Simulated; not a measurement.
Consider the isomerisation: `C[SiH](O)[SiH2]O` → `O[SiH2]C[SiH2]O`.

Program: an electronic-structure code. Geometries: PBE0-D4/def2-TZVP. ΔE: electronic, gas phase. CBS: MP2 limit from def2 TZ/QZ plus the TZ coupled-cluster correction, frozen cores. Functionals use def2-TZVPP. B3LYP here is the variant with VWN-RPA as its local correlation; programs differ in this. One conformer a species, not always the lowest.

```csv
level,ΔE (eV)
B3LYP,-0.29
MP2/def2-QZVPP,-0.46
```

Question: What does CCSD(T)/CBS give? (Estimate.)

Answer: The calculation gave: -0.38 eV. The listed levels differ from it by 0.09, -0.08 eV.

Largest T1 diagnostic among the species: 0.012.

From PBE to PBE0 (25 % exact exchange), in def2-TZVPP and without D4, ΔE moves by −0.06 eV. The D4 term adds −0.04 eV with B3LYP and −0.02 eV with PBE0; it sums over pairs of atoms, weighted by their polarisabilities, and B3LYP, whose exchange is more repulsive, gets the larger term.

CCSD(T)/CBS has its own doubt, a few kJ/mol and more with outer-core shells, so smaller differences from it don't rank the levels.

Wall times of runs on species here: CCSD(T)/def2-TZVPP single point (2 runs), 11 s to 4.4 min each. They ran on 2 to 4 threads of AMD EPYC 7R13 or Arm Neoverse V2, plus one NVIDIA H100 GPU for one of the runs. Shared hosts and GPUs; development build.
